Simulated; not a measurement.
Reaction 2 R1 → P1, each structure at its B3LYP-D3(BJ)/def2-TZVP stationary point, reached from a drawn start (curvature not checked).
P1, C2H8O2 (SMILES CO.CO) (charge 0, multiplicity 1):
```xyz
12

C     -1.142    -0.906    -1.681
O     -0.185    -1.362    -0.744
H     -2.168    -0.991    -1.303
H     -1.055    -1.531    -2.570
H     -0.970     0.136    -1.979
H     -0.239    -0.801     0.047
C      1.219     1.096     1.184
O     -0.039     0.466     1.431
H      1.389     1.928     1.872
H      1.180     1.482     0.167
H      2.048     0.387     1.255
H     -0.037     0.095     2.320
```
R1: CH4O (SMILES CO), charge 0, multiplicity 1.

P less R. No zero-point or thermal terms. One arrangement of each flexible species, with no search for the lowest. No counterpoise correction.

Correlated levels freeze the cores. CBS: X⁻³ extrapolation of the correlation energy, Hartree–Fock from the larger set.

Programs: an electronic-structure code with Gaussian orbitals. All values are computed, each at the level named.

Problem. Give the reaction energy at the level wB97X-V/def2-TZVPPD.

Solution. -245 meV

Problem. What reaction energy does MP2/CBS(aug-cc-pVTZ, aug-cc-pVQZ) + ΔCCSD(T)/aug-cc-pVTZ give?

Solution. -252 meV

Problem. What is the computed reaction energy (PBE/def2-TZVPPD)?

Solution. -222 meV
